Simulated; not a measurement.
Reactions of CH₈SSiSn, SMILES `C[SiH2][SnH2][SH]`.

Gas-phase electronic energies from the program, PBE0-D4/def2-TZVP geometries. CCSD(T)/CBS adds triple-zeta CCSD(T) − MP2 to the extrapolated MP2 energy (def2 sets, frozen cores). This one scheme is used for every species, atoms too. DFT in def2-TZVPP. No spin–orbit coupling; open shells (•) take unrestricted orbitals. Spin–orbit coupling would lower the free atoms: a little for C, S, Si; strongly for Sn. Elements past krypton have def2 core potentials. Bonds to Sn are less sure, by a few kJ/mol each and by 10 to 20 or more in all where they break to atoms, as the def2 sets lack core-valence functions. Each species was taken in one conformer, which may not be the lowest.

| reaction | ωB97M-V (eV) | HF/CBS(def2) (eV) | CCSD(T)/CBS(def2) (eV) |
| --- | --- | --- | --- |
| `C[SiH2][SnH2][SH]` + `CSS` → `C[SiH2]CSS` + `[SH][SnH3]` | 0.32 | 0.35 | 0.39 |
| `C[SiH2][SnH2][SH]` → `[SH][SnH3]` + `C[SiH]` | 2.68 | 2.47 | 2.80 |
| `C[SiH2][SnH2][SH]` + H–F → `[F][SnH2][SH]` + `C[SiH3]` | -0.36 | -0.64 | -0.26 |
| `C[SiH2][SnH2][SH]` + `C[SiH2]P` → `CC[SiH2]P` + `[SiH3][SnH2][SH]` | 0.56 | 0.50 | 0.55 |
| `C[SiH2][SnH2][SH]` + `N[SiH2]F` → `C[SiH2]N[SiH2]F` + `[SH][SnH3]` | -0.31 | -0.47 | -0.24 |
| `C[SiH2][SnH2][SH]` + CH₄ → `C[SiH2][SnH2][CH3]` + H₂S | 0.93 | 0.99 | 0.91 |
| `C[SiH2][SnH2][SH]` + H₂ → `[SiH3][SnH2][SH]` + CH₄ | -0.26 | -0.53 | -0.25 |
| `C[SiH2][SnH2][SH]` → C• + 8 H• + S• + Si• + Sn• | 37.67 | 27.92 | 37.80 |
| `C[SiH2][SnH2][SH]` + H–F → `C[SiH2][SnH2][F]` + H₂S | 0.03 | -0.11 | 0.12 |
| `C[SiH2][SnH2][SH]` + PH₃ → `[PH2][SnH2][SH]` + `C[SiH3]` | -0.09 | -0.16 | -0.09 |

Largest T1 diagnostic: 0.013, for `[F][SnH2][SH]`.

Wall times of runs on species here (2 to 14 atoms): PBE0-D4/def2-TZVPP single point (20 runs), 0.05 to 6 s each on 2 to 4 threads, plus one NVIDIA H100 GPU for one of the runs; PBE0-D4/def2-TZVP vibrational analysis (15 runs), 0.15 s to 5.4 min each on 2 to 4 threads. They ran on various AMD EPYC and Arm Neoverse processors (where recorded). Some hosts and some GPUs were shared with other jobs. The program was a development build.
